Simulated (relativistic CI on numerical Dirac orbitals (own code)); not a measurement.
**Hyperfine structure of Pa XIX, mass number 231**

Computed by Dirac-Coulomb-Breit CI, separate exchange-only KLI orbitals for each configuration, QED by a radiative potential, unscaled Slater integrals (own radial code, finite nucleus).

Configurations in the expansion (outside the closed core [Kr] 4d10 4f14): 5s2 5p6 5d5, 5s2 5p6 5d4 5f, 5s2 5p5 5d6, 5s2 5p6 5d4 6s, 5s 5p6 5d6, 5s2 5p6 5d4 6p, 5s2 5p6 5d3 5f 6s, 5s2 5p6 5d3 6s 6p, 5s2 5p6 5d4 7s, 5s2 5p6 5d3 6s2, 5s2 5p6 5d2 5f 6s2, 5s2 5p6 5d2 6s2 6p, 5s2 5p6 5d2 6s2 7s, 5p6 5d7, 5p5 5d8. Double excitations out of closed p, d and f shells are left out; levels of such configurations are missing from the list, as are those of other unlisted configurations, and high levels can miss mixing partners.

Nuclear spin I = 3/2, μ = 1.99 μN, Q = -1.72 b (tables of Stone and Pyykkö). The electronic factors are computed for point nuclear moments, without core polarisation or the Bohr-Weisskopf and QED corrections.

| Level | E (cm⁻¹) | A (MHz) | B (MHz) |
| --- | --- | --- | --- |
| 5s2 5p6 5d5 4P_1/2 | 91710.4 | -3334 |  |
| 5s2 5p6 5d5 2D_3/2 | 121966.7 | 13580 | 13400 |
| 5s2 5p6 5d5 4D_7/2 | 135475.7 | 5192 | 1310 |
| 5s2 5p6 5d5 2I_11/2 | 139032.8 | 7714 | -305 |
| 5s2 5p6 5d5 4G_9/2 | 142171.6 | 6651 | 2210 |

Levels with J = 0, under 50 % of one LS term, or S terms without an open s electron are left out. Small factors come from cancelling terms and can be off by tens of per cent or more.

At this charge energies of transitions that change n are usually good to better than 1 %, and those within a shell (Δn = 0) to a few per cent. Terms inside the open d or f shell come out 10 to 20 % too wide with unscaled integrals.

(1) Give the hyperfine levels of 5s2 5p6 5d5 2D_3/2 relative to its centre of gravity.

Answers

(1) With K = F(F + 1) − I(I + 1) − J(J + 1), E = AK/2 + B[¾K(K + 1) − I(I + 1)J(J + 1)]/[2I(2I − 1)J(2J − 1)]: F = 0: -34170, F = 1: -33990, F = 2: -20230, F = 3: 33900 MHz.

LS names give the leading component of a level, which can be under half, so a name can repeat, a term be missing and a line seem to break the LS rules.

Time and hardware: the calculation behind this took 1.3 s on one thread of Intel Xeon 6975P-C (Granite Rapids). The host was shared, so the time is rough.
